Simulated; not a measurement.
A further run on cis-NiMe2(NCMe)2 (C6H12N2Ni).

```yaml
crystal:
  periodic: [false, false, false]
  atoms:
    - {symbol: Ni, position_ang: [0.624298, 0.626061, -0.032790]}
    - {symbol: C, position_ang: [2.541435, 0.718851, -0.216303]}
    - {symbol: H, position_ang: [2.984635, 0.863869, 0.787451]}
    - {symbol: H, position_ang: [2.879998, 1.554536, -0.850765]}
    - {symbol: H, position_ang: [2.941888, -0.222876, -0.634668]}
    - {symbol: C, position_ang: [0.683418, 2.552476, 0.036843]}
    - {symbol: H, position_ang: [1.606652, 2.965204, 0.473410]}
    - {symbol: H, position_ang: [-0.179738, 2.942327, 0.606999]}
    - {symbol: H, position_ang: [0.604824, 2.931139, -1.000585]}
    - {symbol: N, position_ang: [-1.219406, 0.669048, 0.064040]}
    - {symbol: C, position_ang: [-2.382389, 0.751657, 0.079758]}
    - {symbol: C, position_ang: [-3.824670, 0.888136, 0.084607]}
    - {symbol: H, position_ang: [-4.309651, -0.098943, 0.034157]}
    - {symbol: H, position_ang: [-4.155982, 1.484029, -0.780745]}
    - {symbol: H, position_ang: [-4.160710, 1.395207, 1.002917]}
    - {symbol: N, position_ang: [0.688320, -1.218328, -0.033379]}
    - {symbol: C, position_ang: [0.784547, -2.379617, 0.009487]}
    - {symbol: C, position_ang: [0.940267, -3.818335, 0.078367]}
    - {symbol: H, position_ang: [-0.039860, -4.313131, 0.159495]}
    - {symbol: H, position_ang: [1.545113, -4.096806, 0.956105]}
    - {symbol: H, position_ang: [1.447013, -4.194482, -0.824401]}
basis:
  gaussian: {orbitals: def2-TZVP}
hamiltonian: {xc: {name: r2SCAN}, dispersion: d3bj}
scf: {omitted_lower_state_checks: [starts]}
```

```sh
$ dft run in.yaml --threads 4 --pin off --events-out ev --progress --plain --max-ram 9574MiB
```

Shortened log:

```
Warning: the engine holds no damping parameters fitted to this dispersion correction and functional, so the run takes those fitted to r2scan beside the three-body term, which d3bj leaves out (hamiltonian.dispersion, under Limitations)
Functional definition: r2SCAN
2365 factors; their error is unknown
mean field evaluation 1: about -50412.0032 eV, gradient 1.1e2 eV
mean field evaluation 2: about -49564.6700 eV, gradient 6.2e2 eV
mean field evaluation 4: about -50435.3373 eV, gradient 4.8e1 eV
mean field evaluation 8: about -50435.3372 eV, gradient 4.8e1 eV
mean field evaluation 16: about -50439.1383 eV, gradient 1.1e-5 eV
mean field -50439.13831143 eV, -1853.6041440693 hartree, gradient 1.1e-5 eV, S^2 0.000000; 0 other end points of the search recorded, 0 dependent functions left out
reference -50439.13833077 eV, -1853.6041447798 hartree; 45, 45 occupied and 320, 320 virtual orbitals, 2365 factors
Total energy: -50439.29033212 eV, -1853.6097307263 hartree
Checks for a lower state left out: starts
```

Run time 9.5 s (4 threads of AMD EPYC 7R13 on a shared host), peak host memory 0.77 GiB.

The restricted singlet is unstable towards broken spin symmetry in Hartree–Fock (as tested in another run); at RKS r2SCAN-D3(BJ)/def2-TZVP this wasn't settled.
